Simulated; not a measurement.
All-electron atom: Ra22+ in [Kr] 4d10 4f14 5s2 5p4 (the NIST ground configuration).

All-electron calculation, Dirac Kohn-Sham, BLYP, spin-unpolarised, spherical densities, finite nucleus; open shells fill j = l - 1/2 first; Fermi nuclear charge, rms radius 5.7211 fm. Program: a radial shooting solver on a logarithmic mesh with Libxc functionals.

Energy parts (hartree):
total: -24857.5068
kinetic: 29778.7058
electron-nucleus: -62297.9405
Hartree: 8084.8477
exchange-correlation: -423.1198

Orbitals (lengths in bohr, moments of r in powers of bohr; r(90%) holds 90 % of the orbital's charge):
orbital  occ.  eigenvalue (hartree)      <r^2>  r(90%)
1s1/2       2             -3838.041  0.0002965  0.0269
2s1/2       2             -720.4196   0.004397  0.0953
2p1/2       2             -694.9690   0.003054  0.0828
2p3/2       4             -581.8939   0.004224  0.0957
3s1/2       2             -192.7264    0.02840   0.232
3p1/2       2             -181.0630    0.02560   0.223
3p3/2       4             -155.2781    0.03178   0.248
3d3/2       4             -136.3309    0.02397   0.222
3d5/2       6             -130.9739    0.02562   0.229
4s1/2       2             -61.01546     0.1324   0.490
4p1/2       2             -55.80146     0.1325   0.494
4p3/2       4             -49.16220     0.1604   0.543
4d3/2       4             -40.71185     0.1608   0.554
4d5/2       6             -39.46556     0.1697   0.568
4f5/2       6             -28.38798     0.1643   0.581
4f7/2       8             -28.07027     0.1685   0.588
5s1/2       2             -25.83190     0.5262   0.961
5p1/2       2             -23.73401     0.5598   0.995
5p3/2       2             -21.90787     0.6515    1.07

The highest occupied level is 5p3/2 at -596.14 eV. Summed over all electrons, <r^2> = 9.159 bohr^2, which gives a Langevin (diamagnetic) susceptibility term of -7.25 x 10^-6 cm^3/mol.

The calculation behind this took 0.11 s of wall time on one thread (processor not recorded).
